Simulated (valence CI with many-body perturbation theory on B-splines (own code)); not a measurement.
Pa X: E2, M1 decay

Calculated by valence CI with perturbative core correlation (CI+MBPT): four valence electrons over a frozen Dirac-Fock core [Xe] 4f14 5d10, radial functions for each j: 8 s, 8 p, 9 d, 9 f, 6 g, 3 h, 2 i, with the one-electron correlation potential Σ1 (screened to all orders), the two-electron term Σ2, the three-electron term Σ3, Breit, model QED; selected single and double excitations, second order for the rest, scaled by the run's own slope (own B-spline code, finite nucleus).

No measured levels were compared; by estimate levels hold to about 250 cm⁻¹ or 0.2 % of their energy and the worst to 1 %, as in measured heavy ions of charge 2 to 7; those with d or f electrons hold less well. Core correlation moves these levels by up to 18000 cm⁻¹, and in measured spectra 5 to 20 % of such shifts remained as error; rates that hang on mixing are uncertain with them.

Lines 1 to 50 of 116 in falling wavelength, among levels below 53.045 eV, chosen from the decays that carry over 1 % of a level's rate. Wavelengths and rates use the calculated energies, so an error of 500 cm⁻¹ moves a line at 151.7 nm by 0.76 % and its rate by three times that or more. Electric multipoles are in the length gauge, E1 and E2 with the static RPA response of the core. S is in atomic units (e²a₀⁴ for E2 and M2, e²a₀⁶ for E3), for M1 in squared Bohr magnetons. Weak lines are less certain than strong ones. Lines between different terms over intervals too small for the method are left out, as are lines whose strength nearly cancels.

Levels are named by their leading jj configuration (3d3/2^4 stands for four electrons in 3d with j = 3/2), which in mixed levels can hold well under half, so a name can repeat and another be missing.

```csv
λ vac (nm),Upper,Lower,Type,A (s⁻¹),S (a.u.)
729.4,(5f7/2 6s^2 6p1/2) J=4,(5f5/2 6s^2 6p1/2) J=3,M1,3.21e+01,4.16e+00
151.7,(5f5/2 6s^2 6p3/2) J=3,(6s^2 6p3/2^2) J=2,M1,1.63e+02,1.48e-01
148.1,(5f5/2 6s^2 6p1/2) J=3,(6s^2 6p1/2 6p3/2) J=2,E2,3.22e+01,1.44e+00
148.1,(5f5/2 6s^2 6p1/2) J=3,(6s^2 6p1/2 6p3/2) J=2,M1,4.49e-01,3.79e-04
136.3,(5f7/2^2 6s^2) J=4,(5f7/2 6s^2 6p3/2) J=2,E2,6.63e+01,2.51e+00
136.2,(5f5/2 6s^2 6p3/2) J=2,(6s^2 6p3/2^2) J=2,M1,3.75e+02,1.76e-01
134.4,(5f5/2 6s^2 6p1/2) J=3,(6s^2 6p1/2 6p3/2) J=1,E2,6.40e+00,1.76e-01
133.5,(5f7/2 6s^2 6p3/2) J=2,(6s^2 6p3/2^2) J=0,E2,2.21e+02,4.18e+00
132.3,(5f5/2 6s^2 6p1/2) J=2,(6s^2 6p1/2 6p3/2) J=2,M1,6.30e+02,2.71e-01
129.6,(5f7/2 6s^2 6p3/2) J=3,(6s^2 6p3/2^2) J=2,E2,2.60e+02,5.93e+00
128.5,(5f5/2 6s^2 6p3/2) J=1,(6s^2 6p3/2^2) J=2,M1,4.07e+02,9.60e-02
127.1,(5f7/2 6s^2 6p1/2) J=3,(6s^2 6p1/2 6p3/2) J=2,E2,4.29e+01,8.91e-01
127.1,(5f7/2 6s^2 6p1/2) J=3,(6s^2 6p1/2 6p3/2) J=2,M1,2.57e+01,1.37e-02
123.2,(5f7/2^2 6s^2) J=6,(5f7/2 6s^2 6p3/2) J=5,E2,3.17e+02,1.04e+01
123.1,(5f7/2 6s^2 6p1/2) J=4,(6s^2 6p1/2 6p3/2) J=2,E2,2.65e+02,6.03e+00
122.6,(5f7/2^2 6s^2) J=4,(5f7/2 6s^2 6p3/2) J=4,E2,1.85e+02,4.12e+00
122.2,(5f5/2 6s^2 6p3/2) J=3,(5f7/2 6s^2 6p1/2) J=3,M1,2.27e+02,1.07e-01
121.3,(5f5/2 6s^2 6p1/2) J=2,(6s^2 6p1/2 6p3/2) J=1,M1,6.01e+02,1.99e-01
120.3,(5f7/2 6s^2 6p3/2) J=4,(6s^2 6p3/2^2) J=2,E2,4.96e+02,1.00e+01
118.3,(5f5/2 6s^2 6p3/2) J=4,(5f7/2 6s^2 6p1/2) J=4,M1,1.68e+03,9.28e-01
118.3,(5f5/2 6s^2 6p3/2) J=4,(5f7/2 6s^2 6p1/2) J=4,E2,2.22e+02,4.12e+00
117.8,(5f5/2 6s^2 6p3/2) J=3,(5f5/2 6s^2 6p1/2) J=2,M1,2.49e+03,1.05e+00
117.8,(5f5/2 6s^2 6p3/2) J=3,(5f5/2 6s^2 6p1/2) J=2,E2,1.91e+02,2.71e+00
116.9,(5f7/2 6s^2 6p1/2) J=3,(6s^2 6p1/2 6p3/2) J=1,E2,3.64e+02,4.97e+00
116.1,(6s^2 6p1/2 6p3/2) J=1,(6s^2 6p1/2^2) J=0,M1,8.19e+03,1.43e+00
115.6,(5f5/2 5f7/2 6s^2) J=4,(5f5/2 6s^2 6p3/2) J=4,E2,1.71e+02,2.84e+00
115.6,(5f7/2^2 6s^2) J=6,(5f5/2 6s^2 6p3/2) J=4,E2,3.76e+02,9.00e+00
115.5,(5f5/2 5f7/2 6s^2) J=5,(5f5/2 6s^2 6p3/2) J=3,E2,2.36e+02,4.77e+00
114.8,(5f5/2 6s^2 6p3/2) J=4,(5f7/2 6s^2 6p1/2) J=3,M1,1.20e+03,6.05e-01
114.8,(5f5/2 6s^2 6p3/2) J=4,(5f7/2 6s^2 6p1/2) J=3,E2,1.47e+02,2.36e+00
114.2,(5f7/2^2 6s^2) J=4,(5f7/2 6s^2 6p3/2) J=3,E2,4.74e+02,7.40e+00
113.5,(5f7/2^2 6s^2) J=4,(5f7/2 6s^2 6p3/2) J=5,E2,3.95e+01,5.98e-01
112.4,(5f5/2 5f7/2 6s^2) J=6,(5f7/2 6s^2 6p3/2) J=4,E2,7.89e+02,1.64e+01
111.2,(5f7/2 6s^2 6p3/2) J=5,(5f7/2 6s^2 6p1/2) J=4,M1,7.00e+03,3.92e+00
111.2,(5f7/2 6s^2 6p3/2) J=5,(5f7/2 6s^2 6p1/2) J=4,E2,2.99e+02,4.99e+00
110.9,(5f5/2 6s^2 6p3/2) J=4,(5f5/2 6s^2 6p1/2) J=2,E2,4.53e+02,6.10e+00
110.5,(5f7/2 6s^2 6p3/2) J=3,(5f7/2 6s^2 6p1/2) J=4,M1,1.64e+03,5.74e-01
110.5,(5f7/2 6s^2 6p3/2) J=3,(5f7/2 6s^2 6p1/2) J=4,E2,6.89e+02,7.10e+00
109.0,(5f5/2 5f7/2 6s^2) J=4,(5f5/2 6s^2 6p3/2) J=3,E2,2.85e+02,3.52e+00
108.2,(5f5/2 6s^2 6p3/2) J=2,(5f5/2 6s^2 6p1/2) J=2,M1,4.75e+03,1.12e+00
108.2,(5f5/2 6s^2 6p3/2) J=2,(5f5/2 6s^2 6p1/2) J=2,E2,4.13e+02,2.73e+00
108.1,(5f7/2 6s^2 6p3/2) J=5,(5f7/2 6s^2 6p1/2) J=3,E2,6.28e+02,9.11e+00
107.6,(5f5/2 6s^2 6p3/2) J=3,(5f5/2 6s^2 6p1/2) J=3,M1,3.86e+03,1.25e+00
107.6,(5f5/2 6s^2 6p3/2) J=3,(5f5/2 6s^2 6p1/2) J=3,E2,6.22e+02,5.60e+00
107.5,(6s^2 6p1/2 6p3/2) J=2,(6s^2 6p1/2^2) J=0,E2,6.04e+02,3.87e+00
107.5,(5f7/2 6s^2 6p3/2) J=3,(5f7/2 6s^2 6p1/2) J=3,M1,5.14e+03,1.66e+00
107.5,(5f7/2 6s^2 6p3/2) J=3,(5f7/2 6s^2 6p1/2) J=3,E2,3.36e+02,3.01e+00
106.9,(5f7/2^2 6s^2) J=4,(5f5/2 6s^2 6p3/2) J=4,E2,1.22e+02,1.37e+00
105.8,(6s^2 6p3/2^2) J=2,(6s^2 6p1/2 6p3/2) J=2,M1,6.60e+03,1.45e+00
105.8,(6s^2 6p3/2^2) J=2,(6s^2 6p1/2 6p3/2) J=2,E2,1.53e+03,9.02e+00
```

The calculation behind this took 7.7 min (wall time) on one thread of Intel Xeon at 2.3 GHz. The host was shared with other jobs, which can slow a run.
